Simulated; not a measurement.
Values are calculated unless marked as measured or tabulated.
All-electron atom: the calcium ion Ca8+ in [Ne] 3s2. Code: a radial shooting solver on a logarithmic mesh with Libxc functionals. Model: non-relativistic Kohn-Sham, LDA (Slater exchange, Perdew-Wang correlation), spin-polarised, spherical densities, point nucleus.

Local quantities along the radius. ELF = 1/(1 + alpha^2) is the electron localisation function; alpha = (tau - tau_W)/tau_unif compares the Pauli kinetic energy density with that of the uniform gas (summed over spins).

| r (bohr) | ELF | alpha |
|---|---|---|
| 0.003129 | 1.000 | 0.01158 |
| 0.003946 | 1.000 | 0.01209 |
| 0.004936 | 1.000 | 0.01276 |
| 0.006225 | 1.000 | 0.01368 |
| 0.007788 | 1.000 | 0.01488 |
| 0.009822 | 1.000 | 0.01662 |
| 0.01229 | 1.000 | 0.01901 |
| 0.0155 | 0.999 | 0.02266 |
| 0.01939 | 0.999 | 0.02805 |
| 0.02426 | 0.999 | 0.03667 |
| 0.03059 | 0.997 | 0.05202 |
| 0.03827 | 0.994 | 0.07938 |
| 0.04826 | 0.982 | 0.1366 |
| 0.06038 | 0.938 | 0.2577 |
| 0.07614 | 0.770 | 0.5459 |
| 0.09526 | 0.448 | 1.111 |
| 0.1201 | 0.249 | 1.739 |
| 0.1503 | 0.296 | 1.542 |
| 0.188 | 0.550 | 0.9046 |
| 0.2371 | 0.785 | 0.5235 |
| 0.2967 | 0.864 | 0.3959 |
| 0.3741 | 0.848 | 0.4227 |
| 0.4681 | 0.637 | 0.7544 |
| 0.5903 | 0.168 | 2.226 |
| 0.7385 | 0.115 | 2.777 |
| 0.9314 | 0.631 | 0.7643 |
| 1.165 | 0.978 | 0.1499 |
| 1.458 | 0.999 | 0.03313 |
| 1.838 | 1.000 | 0.008260 |
| 2.3 | 1.000 | 0.002478 |
| 2.9 | 1.000 | 0.0007943 |

On this mesh the ELF has minima near r = 0.13, 0.66 bohr, which separate the shells, and maxima near 0.33 (0.87).

Time and hardware: the calculation behind this took 4.6 s of wall time on one thread (processor not recorded).
